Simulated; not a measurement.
Np+, configuration [Rn] 5f4 6d2 (not the ground configuration). Method: Dirac Kohn-Sham, BLYP, spin-unpolarised, spherical densities, finite nucleus; open shells are shared between the two j in proportion to 2j + 1; Fermi nuclear charge, rms radius 5.7436 fm; computed with a radial shooting solver on a logarithmic mesh with Libxc functionals.

X-ray form factor f0, the Fourier transform of the density (f0(0) = 92):

| sin(theta)/lambda (1/angstrom) | f0 (electrons) |
|---|---|
| 0.05 | 90.663 |
| 0.1 | 87.235 |
| 0.15 | 82.788 |
| 0.2 | 78.093 |
| 0.25 | 73.550 |
| 0.3 | 69.340 |
| 0.4 | 62.052 |
| 0.5 | 56.009 |
| 0.6 | 50.835 |
| 0.8 | 42.390 |
| 1 | 35.946 |
| 1.25 | 29.744 |
| 1.5 | 24.816 |
| 2 | 18.033 |

Run time: the run behind this took 0.2 s of wall time on one thread (processor not recorded).
